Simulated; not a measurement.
C11H11ORu, that is [RuCp(C6H5OH)]+ with one electron more. The state is a doublet with charge 0. Geometry PBE-D4/def2-SVP; atoms count from 1.

```xyz
24

Ru    0.021   -0.266    0.261
C     0.169   -2.202    1.341
C     1.274   -1.380    1.740
C     2.046   -1.081    0.557
C     1.467   -1.777   -0.563
C     0.271   -2.420   -0.085
H    -0.607   -2.611    2.000
H     1.495   -1.037    2.758
H     2.961   -0.475    0.530
H     1.849   -1.790   -1.590
H    -0.415   -3.028   -0.687
C    -0.078    1.975   -1.173
O     0.767    2.744   -1.901
C     0.167    1.936    0.258
C    -0.858    1.463    1.159
C    -1.895    0.638    0.616
C    -1.822    0.331   -0.790
C    -1.103    1.205   -1.713
H     0.588    2.585   -2.848
H     1.023    2.509    0.642
H    -0.820    1.703    2.232
H    -2.666    0.195    1.264
H    -2.546   -0.385   -1.207
H    -1.287    1.167   -2.798
```

In the def2 sets Ru takes a core potential; there is no spin–orbit coupling.

(1) Estimate the Mulliken populations from the PBE0/def2-TZVP orbitals of the program.

(2) Where does the spin sit?

(3) And the Mayer bond orders between heavy atoms (over 0.3)?

## Answers

(1) 
```
atom  charge (e)  spin (α − β)  d electrons
 Ru1        0.50          0.50         6.67
  C2       -0.18          0.02            –
  C3       -0.18          0.04            –
  C4       -0.18         -0.04            –
  C5       -0.20          0.15            –
  C6       -0.18         -0.04            –
  H7        0.13          0.00            –
  H8        0.13          0.00            –
  H9        0.13          0.00            –
 H10        0.13         -0.01            –
 H11        0.13          0.00            –
 C12        0.32         -0.03            –
 O13       -0.38          0.00            –
 C14       -0.30          0.13            –
 C15       -0.17         -0.02            –
 C16       -0.22         -0.02            –
 C17       -0.17          0.09            –
 C18       -0.22          0.24            –
 H19        0.32          0.00            –
 H20        0.12         -0.01            –
 H21        0.12          0.00            –
 H22        0.12          0.00            –
 H23        0.11          0.00            –
 H24        0.11         -0.02            –
```
Mulliken values depend strongly on the basis.

(2) Summed by element: Ru 0.50, C 0.53, H -0.03, O 0.00, of 1 unpaired in all. Largest on single atoms: Ru1 0.50, C18 0.24, C5 0.15.

(3) Ru1–C2 0.40 (2.22 Å); Ru1–C3 0.39 (2.24 Å); Ru1–C4 0.43 (2.20 Å); Ru1–C5 0.39 (2.25 Å); Ru1–C6 0.44 (2.20 Å); Ru1–C14 0.54 (2.21 Å); Ru1–C15 0.46 (2.14 Å); Ru1–C16 0.45 (2.15 Å); Ru1–C17 0.55 (2.20 Å); C2–C3 1.26 (1.43 Å); C2–C6 1.21 (1.45 Å); C3–C4 1.22 (1.44 Å); C4–C5 1.23 (1.44 Å); C5–C6 1.23 (1.44 Å); C12–O13 1.16 (1.36 Å); C12–C14 1.11 (1.45 Å); C12–C18 1.44 (1.39 Å); C14–C15 1.16 (1.44 Å); C15–C16 1.23 (1.43 Å); C16–C17 1.21 (1.44 Å); C17–C18 1.08 (1.46 Å).
